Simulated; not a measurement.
Family: M@E16 Frank-Kasper cages with 68 valence electrons. Isolated molecules, 0 K electronic values unless said otherwise. Each species was relaxed from one start; no search for lower structures was made at this level. Multiplicities of some members were assumed. In the def2 sets, heavy atoms carry core potentials.

All values below come from B3LYP-D3(BJ)/def2-SVPD // PBE-D3(BJ)/def2-SVP run with an electronic-structure code. All candidates: neutral, multiplicity 1. B3LYP has the VWN-RPA correlation part, as in Gaussian.

- LUMO = -3.17 eV
- HOMO–LUMO gap = 3.32 eV
- HOMO = -6.49 eV

### Question
Identify which member has these values.
A) Ti@Si16
B) Hf@Si16
C) Hf@Ge16

### Answer
B, Hf@Si16. The others give Ti@Si16: -3.00 eV, 3.43 eV, -6.42 eV; Hf@Ge16: -3.14 eV, 3.00 eV, -6.14 eV
